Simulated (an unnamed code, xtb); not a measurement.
# Loss of CH4: C3H9ClSi → C2H5ClSi + CH4

Species: C3H9ClSi `CC(C)[SiH2]Cl`, singlet; C2H5ClSi `C=C[SiH2]Cl`, singlet; CH4 (methane) `C`, singlet. 

Shapes, held fixed at every level: PBE0-D4/def2-TZVP. Flexible molecules stand in one conformer, not always the lowest. Programs: unnamed code, xtb 6.7.1. The zero-point and thermal change to 298 K, harmonic and unscaled (PBE0-D4/def2-TZVP), is -11.9 kJ/mol.

| level | kind | ΔH(298 K) (kJ/mol) | less CCSD(T)/CBS estimate | core time (sum over the molecules) |
| --- | --- | --- | --- | --- |
| GFN0-xTB | semi-empirical | +32.3 | -45.7 | – |
| HF/def2-SVP | Hartree–Fock | +61.7 | -16.3 | – |
| SPW92/def2-TZVPP | LDA | +122.2 | +44.2 | 15 s |
| PBE0-D4/def2-TZVPP | global hybrid | +94.8 | +16.8 | 31 s |
| r2SCAN0-D4/def2-TZVPP | global hybrid | +92.1 | +14.1 | 50 s |
| B2PLYP/def2-TZVPP | double hybrid | +64.2 | -13.8 | 60 s |
| MP2/def2-TZVPP | perturbation theory | +87.5 | +9.5 | – |
| CCSD(T)/def2-TZVPP | coupled cluster or CI | +77.2 | -0.8 | 36 min |
| CCSD(T)/CBS estimate | coupled cluster or CI | +78.0 | 0.0 | 40 min |

The highest level, CCSD(T)/CBS estimate, gives ΔH(298 K) = +78.0 kJ/mol; the levels span +32.3 to +122.2. The column of differences is taken from that level and isn't an error. No measured value is set beside it here. The CBS estimate extrapolates MP2 from def2-TZVPP and def2-QZVPP and adds CCSD(T) − MP2 in the triple-zeta set, cores frozen. Core time is wall time times threads, on shared x86 and Arm servers, and rough.

Cost, on various AMD EPYC, Arm Neoverse and Intel Xeon processors (where recorded), for example: PBE0-D4/def2-TZVP vibrational analysis in the unnamed code (3 runs, 5 to 14 atoms), 1.7 s to 3.6 min each on 2 to 4 threads. Each time covers all that its run computed. Some hosts were shared with other jobs. The unnamed code was a development build.
